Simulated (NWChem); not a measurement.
```csv
,SMILES,formula,geometry optimised at
A,C[O][Cd][F],CH3CdFO,PBE0/def2-SVP
B,[Te](I)C,CH3ITe,PBE-D3(BJ)/def2-SVP
C,[Cl][Bi]([OH])[OH],BiH2O2Cl,PBE0/def2-SVP
D,[NH2][La]([F])[F],LaNH2F2,PBE0/def2-SVP
```

Rank by vertical ionisation energy (ΔSCF), lowest first, as NWChem gives it at CAM-B3LYP/def2-SVP; def2 core potentials past Kr. Flexible species stand in one conformer each, which need not be the lowest.

B (8.20 eV), D (8.97 eV), A (9.74 eV), C (10.54 eV)
